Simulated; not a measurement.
Reactions of `C=C(O)[SiH2]C=O`.

Gas-phase electronic energies from the program, PBE0-D4/def2-TZVP geometries. CCSD(T)/CBS adds triple-zeta CCSD(T) − MP2 to the extrapolated MP2 energy (def2 sets, frozen cores). This one scheme is used for every species, atoms too. No spin–orbit coupling; open shells (•) take unrestricted orbitals. Spin–orbit coupling would lower the free atoms: a little for C, O, Si. For Br outer-core shells are correlated without core-valence functions, so the limit isn't a true one: a few kJ/mol of doubt a bond, and 10 to 20 or more in all where bonds break to atoms. Scalar relativity is left out up to krypton. One conformer a species, not always the lowest.

```csv
reaction,HF/CBS(def2) (kJ/mol),CCSD(T)/CBS(def2) (kJ/mol)
`C=C(O)[SiH2]C=O` + `FBBr` → `O=C[SiH2]Br` + `C=C(O)BF`,-46,-36
`C=C(O)[SiH2]C=O` + `OC(F)(F)F` → `C=C(O)[SiH3]` + `O=COC(F)(F)F`,-18,-9
`C=C(O)[SiH2]C=O` + `O[SiH](O)S` → `C=C(O)[SiH2]O` + `O=C[SiH](O)S`,9,7
`C=C(O)[SiH2]C=O` → 3 C• + 6 H• + 2 O• + Si•,3341,4734
`C=C(O)[SiH2]C=O` → `C=C=C(O)[SiH2]O`,-86,-93
`C=C(O)[SiH2]C=O` + `OBCl` → `O=C[SiH2]BO` + `C=C(O)Cl`,176,154
`C=C(O)[SiH2]C=O` + `C=C[SiH2][AlH2]` → `O=C[SiH2][SiH2][AlH2]` + `C=CC(=C)O`,-14,-24
```

Largest T1 diagnostic: 0.017, for `O=C[SiH2]BO`.

Wall times of runs on species here: PBE0-D4/def2-TZVP vibrational analysis (12 runs), 42 s to 3.4 min each. They ran on 2 to 4 threads of various AMD EPYC, Arm Neoverse and Intel Xeon processors (where recorded). Some shared hosts; development build.
